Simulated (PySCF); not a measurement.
## How methods differ on the ionisation energy of Lr⁸²⁺

Lr⁸²⁺ [Ar] 3d3 (4F) → Lr⁸³⁺ [Ar] 3d2 (3F), as a difference of total energies. Calculation: PySCF 2.14, in an even-tempered Gaussian basis (16 s from 30 bohr⁻², ratio 2.5; 13 p from 39 bohr⁻², ratio 2.5; 7 d from 39 bohr⁻², ratio 2.5; 4 f from 140 bohr⁻², ratio 2.7; 3 g from 210 bohr⁻², ratio 2.7); the spin-free X2C one-electron Hamiltonian (Gaussian nucleus). Correlated levels: outer shells: [Ne] frozen; virtual orbitals above 40 to 60 times the deepest correlated orbital energy dropped. The calculations carry no spin-orbit coupling.

```
                method  ionisation energy (eV)
                   UHF                 11506.9
                   LDA                 11503.1
                   PBE                 11504.1
                  PBE0                 11505.3
                r2SCAN                 11508.0
                 B3LYP                 11505.6
               r2SCANh                 11508.1
    MP2 (outer shells)                 11507.1
SCS-MP2 (outer shells)                 11506.8
```

Spin-orbit coupling is strong in these open shells (close to jj coupling). The scalar numbers leave it out and a first-order estimate fails, so it can dominate the gap to the real levels.

Breit and QED terms and the two-electron picture change are absent.

For comparison: 11680 ± 170 eV (theoretical estimate listed by NIST; NIST Atomic Spectra Database, ionization energies).
